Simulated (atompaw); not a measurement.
# Building the PAW (atompaw) potential for Be (Z = 4) (PBE, scalar-relativistic).

Be, PAW, made with atompaw 4.2.0.5 (PBE, scalar-relativistic). Core [He], reference 2s2 2p0. Waves: 2s (bound): rc 2.40 bohr; 2s channel at 0.6 Ry: rc 2.40 bohr; 2p (bound, empty): rc 3.00 bohr; 2p channel at 3.25 Ry: rc 3.00 bohr. Local part: troulliermartins scheme with l = 2 at 1 Ry, radius 2.60 bohr. Core correction: smooth core density matched at 1.80 bohr. Augmentation charge: sinc compensation charge, radius 2.30 bohr; PAW radius 3.00 bohr; waves and projectors: custom rrkj gramschmidtortho.

(1) Estimate the cutoffs (Ry, on a coarse ladder) from which the occupation-weighted sum of valence levels, in a spherical-Bessel basis at the reference potential, stays within 10 and 1 mRy of its value at 400 Ry.

(2) Does the potential have ghost states?

(3) Is the overlap operator S = 1 + Σ q|β⟩⟨β| positive definite (Bessel basis up to 400 Ry)?

Results:

(1) 6 Ry and 6 Ry.

(2) No extra level below or beside the all-electron valence levels (s, p, d, f tested).

(3) Yes: its lowest eigenvalue is 0.56 (s channel).

Timing: the atompaw run behind this took 0.42 s of wall time on one thread (processor not recorded).
